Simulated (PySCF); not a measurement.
Gas-phase reaction: 4 CHF3 + 2 C3H4 (allene) = C4H6 (butadiene) + 3 CH2FCF3

Method: PySCF energies (xtb for GFN2) plus ideal-gas RRHO corrections (1 bar). † marks an energy on the PBE0/def2-TZVP geometry and frequencies; other levels use their own. CCSD(T) freezes the core. All species are closed-shell singlets. CCSD(T) isn't extrapolated to the basis-set limit; its ΔH°(298 K) is -215.0 kJ in def2-SVP and -200.0 kJ in def2-TZVPP. The harmonic model lacks anharmonicity and excited electronic states, which grow with temperature; levels with a mode under 35 cm⁻¹ are left out. Internal rotation in C4H6 (butadiene), CH2FCF3 is treated as a harmonic vibration of one conformer, which makes the entropy rough.

| level | ΔE electronic, kJ | ΔH°(298 K), kJ | ΔS°(298 K), J/K | ΔG°(1200 K), kJ |
|---|---|---|---|---|
| CCSD(T)/def2-SVP† | -235 | -215 | -298 | 129 |
| GFN2-xTB | -271 | -250 | -284 | 76 |
| PBE/def2-TZVP† | -196 | -176 | -298 | 169 |
| PBE0/def2-QZVP† | -223 | -203 | -298 | 142 |
| r2SCAN/def2-TZVP† | -222 | -202 | -298 | 143 |
ΔH° is lowest at GFN2-xTB and highest at PBE/def2-TZVP†. No reference value is set beside these.
